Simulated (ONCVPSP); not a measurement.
# Plane-wave convergence, ONCV potential for lanthanum (La)

lanthanum (La), optimised norm-conserving Vanderbilt (ONCV), made with ONCVPSP 4.0.1 (LDA (Perdew-Zunger), scalar-relativistic). Core [Kr] 4d10, reference 5s2 5p6 5d1 6s2. Waves: 5s+6s: rc 2.90 bohr, ncon 4, nbas 8, qcut 3.1 1/bohr, 3 projectors, debl 0.5 Ha; 5p: rc 1.80 bohr, ncon 4, nbas 8, qcut 4.5 1/bohr, 2 projectors, debl 3.1 Ha; 5d: rc 2.85 bohr, ncon 4, nbas 7, qcut 3.6 1/bohr, 2 projectors, debl 0.5 Ha; f scattering state at 0.12 Ha: rc 3.05 bohr, ncon 4, nbas 7, qcut 4.2 1/bohr, 2 projectors, debl 0.3 Ha. Local part: polynomial inside 1.55 bohr (lpopt 5, dvloc0 1 Ha). Core correction: none.

In the f channel the program set the typed energies aside and used -0.168, 0.132 Ha.

Question: For each optimised wave give the share of its norm inside rc, the residual kinetic energy above qcut (Ha) and the cutoffs (Ha) for errors of 10, 1, 0.1 and 0.01 mHa per electron.

Answer:

```csv
wave,norm inside rc,residual KE,10 mHa,1 mHa,0.1 mHa,0.01 mHa
5s,0.985,3.3e-05,2.1,2.8,3.8,17.3
6s,0.139,2.3e-04,1.7,2.7,8.5,25.5
s projector 3,0.180,6.4e-04,2.0,3.6,9.2,23.2
5p,0.542,3.3e-03,7.8,21.1,59.0,69.0
p projector 2,0.092,8.9e-03,9.9,21.1,44.1,67.1
5d,0.538,1.9e-04,4.0,5.5,7.7,18.5
d projector 2,0.221,3.2e-04,4.4,5.8,7.5,12.3
f projector 1,0.978,1.6e-02,10.0,21.1,28.2,41.5
f projector 2,0.019,1.7e-03,6.7,9.4,21.6,27.4
```

The occupied waves need 21 Ha and 59 Ha for 1 and 0.1 mHa. Note: no bound ghost flagged; GHOST(+) flagged for s at 89.9 eV.

Timing: the ONCVPSP run behind this took 5.5 s of wall time on one thread (processor not recorded).
